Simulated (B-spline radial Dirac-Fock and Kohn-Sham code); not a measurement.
# F⁻: photoemission with Cr Kα (5414.7 eV) photons

System: the F⁻ ion in the configuration 1s2 2s2 2p6, inside a Watson sphere of charge +1 and radius 1.131 Å (a model of the Madelung potential; inside it an electron's potential energy is lowered by 12.7 eV).

Calculated with an atomic code on a B-spline grid, using the independent-particle Dirac-Slater model, thresholds from Dirac-Fock. The asymmetry parameter β is from the dipole term alone. Kinetic energies are from the vacuum level.

The last column is dσ/dΩ = σ/(4π) · [1 + β P₂(cos θ)] at θ = 0° from the polarisation vector of linearly polarised light.

| subshell | electrons | binding (eV) | kinetic (eV) | σ (kb) | β | dσ/dΩ (kb/sr) |
| --- | --- | --- | --- | --- | --- | --- |
| 1s | 2 | 690.3 | 4724.4 | 1.52 | 2.00 | 0.364 |
| 2s | 2 | 37.04 | 5377.7 | 0.0756 | 2.00 | 0.0181 |
| 2p1/2 | 2 | 12.97 | 5401.7 | 0.00185 | 0.22 | 0.000180 |
| 2p3/2 | 4 | 12.92 | 5401.8 | 0.00363 | 0.20 | 0.000347 |

Branching ratios of the spin-orbit partners (statistical value in brackets): 2p 1.96 (2.00).
